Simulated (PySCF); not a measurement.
# A series of derivatives of FC=CC[SiH2]F

Parent skeleton `[F:1][CH:2]=[CH:3][CH2:4][SiH2:5][F:6]`; one hydrogen on atom 5 is replaced by X. Hydrogens on one atom are averaged.

PySCF calculation with NMR shieldings at PBE0/pcSseg-1/GIAO and coordinates at the GFN2-xTB level; in vacuum, a single conformation, non-relativistic.

Scale: ¹⁹F vs CFCl3; ¹³C, ²⁹Si, ¹H against TMS (reference shieldings calculated alike).

Parent (X = H): F1 -124.4, C2 157.5, C3 112.6, C4 16.4, Si5 9.7, F6 -228.4, H(C2) 6.91, H(C3) 5.30, H(C4) 1.93 ppm. Effects are Δδ = δ(X) − δ(H), positive for deshielding.

(1) Order these by the shift of F6, most shielded first.
A. X = allyl
B. X = OiPr
C. X = CH2SiH3
D. X = propynyl
E. X = nPr
F. X = C2H5

(2) Order these by the shift of F1, most shielded first.
A. X = NMe2
B. X = COOH
C. X = CH2OCH3
D. X = OiPr

Answers

(1) E (+15.3 ppm), F (+17.0 ppm), C (+22.0 ppm), D (+29.5 ppm), A (+33.0 ppm), B (+73.2 ppm).

(2) A (-8.5 ppm), C (-0.2 ppm), D (+1.4 ppm), B (+3.1 ppm).

Unscaled 19F shifts against computed CFCl3 carry errors that often reach 10 to 50 ppm.

Cost: 10 timed runs behind this (PBE0/pcSseg-1 NMR shielding; inputs of 12 to 22 atoms) needed 12 to 49 s of wall time each (median 35 s), on one thread of Arm Neoverse V2 or Intel Xeon 6975P-C. The hosts were shared, so the times are rough.
